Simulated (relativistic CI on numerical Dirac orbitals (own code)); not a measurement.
Level scheme of Lv115+

Method of calculation: Dirac equation for one electron, model QED (radiative potential, 1s self-energy scaled to tabulated hydrogen-like ionisation energies) (own radial code, finite nucleus).

Configurations in the expansion: 1s, 2s, 2p, 3s, 3p, 3d, 4s, 4p, 4d, 4f, 5s, 5p, 5d, 5f, 5g, 6s, 6p, 6d. Levels of other configurations are missing.

The lowest level is 1s ²S1/2, with 100 % of that term; Hund's rules for 1s give ²S with J = 1/2, in agreement.

```
No.  Configuration  Term    J   E (Ry)    %  Landé g  Lifetime (s)
  1             1s    ²S  1/2      0.0  100    1.395              
  2             2p   ²P°  1/2  12651.3  100    0.501      8.35e-18
  3             2s    ²S  1/2  12694.4  100    1.839              
  4             2p   ²P°  3/2  13789.7  100    1.234      1.11e-17
  5             3p   ²P°  1/2  15385.0  100    0.597      3.42e-17
  6             3s    ²S  1/2  15397.3  100    1.934      2.02e-16
  7             3d    ²D  3/2  15723.0  100    0.754      6.22e-17
  8             3p   ²P°  3/2  15723.6  100    1.289      3.44e-17
  9             3d    ²D  5/2  15791.1  100    1.159      8.13e-17
 10             4p   ²P°  1/2  16285.1  100    0.629      8.66e-17
 11             4s    ²S  1/2  16290.0  100    1.966      3.57e-16
 12             4d    ²D  3/2  16424.0  100    0.774      1.39e-16
 13             4p   ²P°  3/2  16424.2  100    1.309      7.88e-17
 14             4f   ²F°  5/2  16453.0  100    0.833      3.49e-16
 15             4d    ²D  5/2  16453.1  100    1.177      1.83e-16
 16             4f   ²F°  7/2  16466.4  100    1.120      3.82e-16
 17             5p   ²P°  1/2  16679.7  100    0.643      1.76e-16
 18             5s    ²S  1/2  16682.1  100    1.980      6.25e-16
 19             5d    ²D  3/2  16749.1  100    0.783      2.63e-16
 20             5p   ²P°  3/2  16749.2  100    1.318      1.52e-16
 21             5f   ²F°  5/2  16764.0  100    0.842      6.56e-16
 22             5d    ²D  5/2  16764.0  100    1.185      3.47e-16
 23             5g    ²G  7/2  16770.9  100    0.874      1.21e-15
 24             5f   ²F°  7/2  16770.9  100    1.128      7.23e-16
 25             5g    ²G  9/2  16774.9  100    1.097      1.26e-15
 26             6p   ²P°  1/2  16885.6  100    0.651      3.11e-16
 27             6s    ²S  1/2  16886.9  100    1.987      1.03e-15
 28             6d    ²D  3/2  16924.9  100    0.788      4.47e-16
 29             6p   ²P°  3/2  16925.0  100    1.323      2.60e-16
 30             6d    ²D  5/2  16933.5  100    1.190      5.90e-16
```

Energies count from the lowest computed level; ° marks odd parity; lifetimes are radiative, by E1, M1, E2, M2 decay to levels of this space only; some are left blank where a channel outside the calculation adds to the decay or the decay crosses a small, uncertain gap.

A run of the calculation behind this took 2.3 s of wall time on one thread (processor not recorded).
